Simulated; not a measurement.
Which is lower?

Two relaxed structures of CH3B2Si, doublet (PBE0-D4/def2-TZVP; forces vanish, vibrations not checked).

A:

B1  (0.156, 0.424, 1.174)
C2  (-0.349, 0.831, -0.188)
B3  (0.775, -0.890, 1.726)
Si4  (0.354, -1.044, -0.085)
H5  (0.236, 1.503, -0.814)
H6  (-1.418, 0.906, -0.379)
H7  (0.302, -1.820, -1.346)
(Å)

B:

```xyz
7
angstrom
B -0.4362 1.0736 -0.1866
C 0.1679 0.0682 0.7322
B 0.7252 -0.7078 1.7867
Si 0.6183 -1.6182 0.1325
H 0.2681 1.8031 -0.8221
H -1.6241 1.1217 -0.3238
H 0.2807 -1.7404 -1.3189
```

Program: an electronic-structure code. Basis: def2-TZVPP. Cores are frozen in the correlated methods; orbitals are unrestricted. B3LYP uses VWN-RPA correlation.

Which structure is lower at CCSD(T), and by how much? (To be estimated.)

Computed: B, by 0.094 eV (electronic energy, against the other). By their contacts, A is CH₃B₂Si ([B]1[B]2[CH2][SiH]12) and B is CH₃B₂Si ([BH2][C]1[B][SiH]1).

Do the other methods give the same order? (A judgement: the text doesn't fix the answer.)

The calculation gives: Not all: PBE0-D4 gives the other order.

```csv
method,E(B) − E(A) (eV)
PBE-D4,-0.031
r2SCAN-D4,-0.012
PBE0-D4,0.021
B3LYP-D4,-0.314
wB97M-V,-0.166
HF,-0.399
MP2,-0.005
CCSD,-0.123
CCSD(T),-0.094
```

T1 diagnostic: at most 0.030. ⟨S²⟩ of the unrestricted Hartree–Fock references: 0.84 to 0.85 (a pure state has 0.75). The unrestricted reference is spin-contaminated, which hurts MP2 most.

Labels in which every atom is bracketed show which atoms are joined, not bond orders.

For scale, one of the runs: CCSD(T)/def2-TZVPP, 177 basis functions, launched by `dft run in.yaml --threads 2 --pin off --events-out ev --progress --plain --max-ram 4352MiB`. The run took 100 s on 2 CPU threads of an Arm Neoverse V2 (shared host), with 3.8 GiB of host memory at its peak.
